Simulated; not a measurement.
Reactions of `FB(Cl)O[SiH3]`.

Calculated with an electronic-structure code (gas phase, PBE0-D4/def2-TZVP geometries, no zero-point term in ΔE). CCSD(T)/CBS is the MP2 limit (def2-TZVPP, def2-QZVPP) plus CCSD(T) − MP2 in def2-TZVPP, frozen cores. This one scheme is used for every species. Functionals use def2-TZVPP. def2 core potentials past Kr. For Br, Sn outer-core shells are correlated without core-valence functions, which leaves a few kJ/mol of doubt a bond. Scalar relativity is left out up to krypton. One conformer a species, not always the lowest.

| reaction | ωB97X-V (kJ/mol) | MP2/CBS(def2) (kJ/mol) | ωB97M-V (kJ/mol) | PBE-D4 (kJ/mol) |
| --- | --- | --- | --- | --- |
| `FB(Cl)O[SiH3]` + `C[SiH](S)S` → `FB(S)O[SiH3]` + `C[SiH](S)Cl` | -21 | -21 | -21 | -20 |
| `FB(Cl)O[SiH3]` + `FCC(F)OC(F)F` → `FCB(Cl)O[SiH3]` + `FC(F)OC(F)F` | 154 | 164 | 155 | 144 |
| `FB(Cl)O[SiH3]` + `CB[SiH2]O` → `OB(F)O[SiH3]` + `CB[SiH2]Cl` | -65 | -65 | -66 | -63 |
| `FB(Cl)O[SiH3]` + `C[S][Sn][F]` → `CSB(F)Cl` + `[F][Sn][O][SiH3]` | 60 | 60 | 65 | 64 |
| `FB(Cl)O[SiH3]` + `O=C=[N][Al]([F])[F]` → `O=C=NB(F)Cl` + `[F][Al]([F])[O][SiH3]` | 17 | 13 | 17 | 12 |
| `FB(Cl)O[SiH3]` + `COB(F)OC` → `FB(F)O[SiH3]` + `COB(Cl)OC` | -9 | -13 | -9 | -8 |
| `FB(Cl)O[SiH3]` + H₂S → `FB(S)Cl` + `O[SiH3]` | 68 | 63 | 69 | 55 |
| `FB(Cl)O[SiH3]` + `Brc1ccc[nH]1` → `[SiH3]OB(Cl)Br` + `Fc1ccc[nH]1` | 88 | 103 | 89 | 84 |
| `FB(Cl)O[SiH3]` + `CBC(C)C` → `CB(F)O[SiH3]` + `CC(C)BCl` | -31 | -33 | -31 | -31 |
| `FB(Cl)O[SiH3]` + `F[SiH](F)Cl` → `FBO[SiH3]` + `F[Si](F)(Cl)Cl` | -15 | -19 | -16 | -12 |

Problem. Give the CCSD(T)/CBS values in the same order. (Estimate.)

Solution. The calculation gave: -21, 161, -66, 63, 15, -11, 68, 95, -33, -16 kJ/mol.

Largest T1 diagnostic: 0.016, for `[F][Sn][O][SiH3]`.

Wall times of runs on species here (3 to 16 atoms): PBE-D4/def2-TZVPP single point (31 runs), 0.2 to 12 s each on 2 to 4 threads, plus one NVIDIA H100 GPU for one of the runs; PBE0-D4/def2-TZVP vibrational analysis (28 runs), 2.9 s to 4.8 min each on 2 to 4 threads, plus one NVIDIA H100 GPU for 2 of the runs. They ran on various AMD EPYC and Arm Neoverse processors (where recorded). Some hosts and some GPUs were shared, so the times are rough. The program was a development build.
